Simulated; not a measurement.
Harmonic frequencies (cm⁻¹) at PBE0-D4/def2-TZVP from the program: 77, 220, 240, 430, 535, 669, 796, 828, 918, 981, 1063, 1099, 1113, 1263, 1313, 1365, 1407, 1468, 1492, 1501, 1816, 3061, 3065, 3131, 3140, 3153, 3518.

Each molecule was computed in one conformer, which needn't be the lowest.

Question: Which molecule is it?
A. `CCC(=N)F`
B. `N=C(F)[SiH2][GeH3]`
C. `CC/N=C\F`
D. `C=C(F)NC`

Answer: A.

Wall-clock times of runs on species here: PBE0-D4/def2-TZVP vibrational analysis (4 runs), 45 s to 2.4 min each. They ran on 4 threads of various AMD EPYC, Arm Neoverse and Intel Xeon processors (where recorded). Some shared hosts; development build.
